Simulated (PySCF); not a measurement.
Cards and structures have been mixed up. Pair them.

Structures:
1. `[H]/N=C\C=O`
2. `C=C=CBr`
3. `CCS(=O)(=O)C`
4. `Nc1cccnc1`
5. `[MgH2]`

Card P (geometry PBE0-D3(BJ)/def2-SVP):
* Rotational constants A, B, C: 23.908, 6.595, 5.169 GHz
* Static isotropic polarisability (PBE0/def2-SVPD): 35.0 au
* Vertical ionisation energy (ΔSCF PBE0/def2-SVPD): 10.47 eV
* HOMO energy (PBE0/def2-SVPD): -8.03 eV
* Point group: Cs
* Largest of the computed one-bond spin–spin couplings (means over like bonds) (B3LYP/pcJ-1): 13C–1H +187.4, 13C–1H +184.2, 15N–1H -45.4, 13C–13C +44.6, 17O–13C +32.2, 15N–13C -1.6 Hz

Card Q (geometry PBE0-D3(BJ)/def2-TZVP):
* Rotational constants A, B, C: 5.865, 2.692, 1.848 GHz
* Isotropic shieldings of nuclei other than C and H, by class (GIAO B97-2/pcSseg-2): -97 (1 N), 196 (1 N) ppm
* Dipole moment (B97-2/pcSseg-2): 3.29 D
* 13C chemical shifts (computed TMS as zero) by class (GIAO B97-2/pcSseg-2): 149.1 (1 C), 146.6 (1 C), 143.4 (1 C), 129.3 (1 C), 124.1 (1 C) ppm
* HOMO energy (B97-2/pcSseg-2): -6.06 eV

Card R (geometry PBE0-D3(BJ)/def2-TZVP):
* Rotational constants A, B, C: 4.261, 2.419, 2.332 GHz
* HOMO energy (B97-2/pcSseg-2): -8.09 eV
* Isotropic shieldings of nuclei other than C and H, by class (GIAO B97-2/pcSseg-2): 130 (2 O), 185 (1 S) ppm
* 13C chemical shifts (computed TMS as zero) by class (GIAO B97-2/pcSseg-2): 52.6 (1 C), 38.2 (1 C), 11.3 (1 C) ppm
* Point group: C1
* Dipole moment (B97-2/pcSseg-2): 4.73 D

Card S (geometry PBE0-D3(BJ)/def2-TZVP):
* Rotational constants A, B, C: 28.606, 2.012, 1.904 GHz
* Largest of the computed one-bond spin–spin couplings (means over like bonds) (B3LYP/pcJ-2 (pcSseg-2 on Br)): 13C–1H +219.2, 13C–1H +179.3 (×2), 13C–13C +126.0, 13C–13C +112.4 Hz
* HOMO energy (B97-2/pcSseg-2): -7.05 eV
* Dipole moment (B97-2/pcSseg-2): 1.69 D
* Point group: Cs
* 13C chemical shifts (computed TMS as zero) by class (GIAO B97-2/pcSseg-2): 223.1 (1 C), 95.2 (1 C), 86.6 (1 C) ppm

Card T (geometry PBE0-D3(BJ)/def2-TZVP):
* Rotational constant B (linear): 86.194 GHz
* Static isotropic polarisability (CAM-B3LYP/aug-cc-pVTZ): 34.6 au
* HOMO energy (CAM-B3LYP/aug-cc-pVTZ): -8.60 eV
* Strongest line among the 10 lowest singlet transitions (TDDFT CAM-B3LYP/aug-cc-pVTZ): S5/S6 at 7.22 eV (172 nm, f = 0.817 summed over these states)
* Isotropic shieldings of nuclei other than C and H, by class (GIAO B97-2/pcSseg-2): 448 (1 Mg) ppm

Species are written as SMILES; each is one conformer at its optimised geometry, gas phase, non-relativistic unless stated; the electronic structure was computed with PySCF and density fitting. NMR classes are plain means over equivalent atoms (diastereotopic ones count apart unless rotation or inversion swaps them), as if these changed places fast.

**Question.** Which card belongs to which structure?

**Answer.** P = 1, Q = 4, R = 3, S = 2, T = 5. What ties each card to its structure:
- 1 (card P), C2H3NO, monoisotopic mass 57.0 u, 4 heavy atoms: an asymmetric top with C = 5.169 GHz; polarisability 35.0 au for 30 electrons.
- 2 (card S), C3H3Br, monoisotopic mass 117.9 u, 4 heavy atoms: 3 C in 3 classes; the least shielded carbon (223.1 ppm) is a central carbon of cumulated double bonds; an asymmetric top with C = 1.904 GHz; dipole 1.69 D. NMR values of atoms bound to Br lack the spin–orbit term that these neighbours bring.
- 3 (card R), C3H8O2S, monoisotopic mass 108.0 u, 6 heavy atoms: 3 C in 3 classes; point group C1; the least shielded carbon (52.6 ppm) is an sp3 carbon bound to sulfur; an asymmetric top with C = 2.332 GHz; dipole 4.73 D.
- 4 (card Q), C5H6N2, monoisotopic mass 94.1 u, 7 heavy atoms: 5 C in 5 classes; the least shielded carbon (149.1 ppm) is an aromatic carbon bearing nitrogen; an asymmetric top with C = 1.848 GHz, the lowest such constant on the cards; dipole 3.29 D.
- 5 (card T), MgH2, monoisotopic mass 26.0 u, 1 heavy atom: a linear rotor with B = 86.194 GHz, the highest such constant on the cards; polarisability 34.6 au for 14 electrons.

Run times: 13 timed runs behind this (inputs of 3 to 14 atoms) took 0.57 s to 4.7 min of wall time each (median 21 s), on one thread of various Arm Neoverse and Intel Xeon processors. Among them: TDDFT CAM-B3LYP/aug-cc-pVTZ (3 atoms), 1.6 s; B3LYP/pcJ-1 indirect spin-spin coupling (7 atoms), 7.6 s; PBE0-D3(BJ)/def2-SVP geometry optimisation (7 atoms), 9.7 s; TDDFT PBE0/def2-SVPD (7 atoms), 21 s; B97-2/pcSseg-2 NMR shielding (4 runs, 3 to 14 atoms), 0.57 to 50 s each; PBE0-D3(BJ)/def2-TZVP geometry optimisation (4 runs, 3 to 14 atoms), 2.2 s to 4.7 min each. This isn't a like-for-like benchmark. The hosts were shared with other jobs.
